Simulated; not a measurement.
Reaction (formal exchange of groups at a C–I bond): `C=C(F)I` + `BC` → `C=C(F)BC` + HI

Program: an electronic-structure code. Geometries: PBE0-D4/def2-TZVP. ΔE: electronic, gas phase. CCSD(T)/CBS is the MP2 limit (def2-TZVPP, def2-QZVPP) plus CCSD(T) − MP2 in def2-TZVPP, frozen cores. This one scheme is used for every species. Functionals use def2-TZVPP. HSE06 is defined as in plane-wave codes. def2 core potentials past Kr. For I outer-core shells are correlated without core-valence functions, which leaves a few kJ/mol of doubt a bond. Each species was taken in one conformer, which may not be the lowest.

```json
{"level": "r2SCAN0-D4", "ΔE (kJ/mol)": "-89.1"}
{"level": "HSE06-D4", "ΔE (kJ/mol)": "-86.6"}
{"level": "PBE-QIDH", "ΔE (kJ/mol)": "-86.2"}
{"level": "r2SCAN", "ΔE (kJ/mol)": "-85.0"}
{"level": "r2SCANh", "ΔE (kJ/mol)": "-86.6"}
{"level": "HF/def2-SVP", "ΔE (kJ/mol)": "-107.9"}
{"level": "CCSD/def2-SVP", "ΔE (kJ/mol)": "-101.0"}
{"level": "MP2/CBS(def2)", "ΔE (kJ/mol)": "-76.3"}
```

(1) What does CCSD(T)/CBS give? (Estimate.)

(2) What do rigid-rotor, harmonic-oscillator terms from PBE0-D4/def2-TZVP frequencies (298.15 K, 1 bar) make of the CCSD(T)/CBS value? (Estimate.)

Largest T1 diagnostic among the species: 0.012.

Results:

(1) The program gave: -83.4 kJ/mol. The listed levels differ from it by -5.7, -3.2, -2.8, -1.6, -3.2, -24.5, -17.6, 7.1 kJ/mol.

(2) Computed: ΔZPE = -2.1 kJ/mol, ΔH = -84.1 kJ/mol, ΔS = -16 J/(mol·K), ΔG = -79.3 kJ/mol.

Leaving LDA and LC-ωPBE aside and taking each functional with its dispersion term where it has one, the values, not all of them listed here, spread over 10.0 kJ/mol, from BHLYP-D4 to revPBE-D4. LDA lies −9.2 kJ/mol from PBE without D4. In def2-TZVPP, CCSD(T) changes the Hartree–Fock value by +8.3 kJ/mol (the triples alone add +2.2 kJ/mol) and MP2 changes it by +15.4 kJ/mol. At CCSD(T), def2-SVP lies −16.4 kJ/mol from the extrapolated value and def2-TZVPP −2.9 kJ/mol.

CCSD(T)/CBS has its own doubt, a few kJ/mol and more with outer-core shells, so smaller differences from it don't rank the levels.

Wall times of runs on species here (2 to 11 atoms): revPBE-D4/def2-TZVPP single point (4 runs), 0.3 to 1.3 s each on 2 to 4 threads; BHLYP-D4/def2-TZVPP single point (4 runs), 0.35 to 2.7 s each on 2 to 4 threads; CCSD(T)/def2-SVP single point (4 runs), 0.35 to 3.4 s each on 2 to 4 threads; HSE06-D4/def2-TZVPP single point, 2.2 s on 2 threads; MP2/def2-QZVPP single point (2 runs), 11 to 12 s each on 2 to 4 threads; PBE0-D4/def2-TZVP vibrational analysis (4 runs), 3.6 to 62 s each on 2 to 4 threads. The processor was Intel Xeon 6975P-C (where recorded). Some hosts were shared, so the times are rough. The program was a development build.
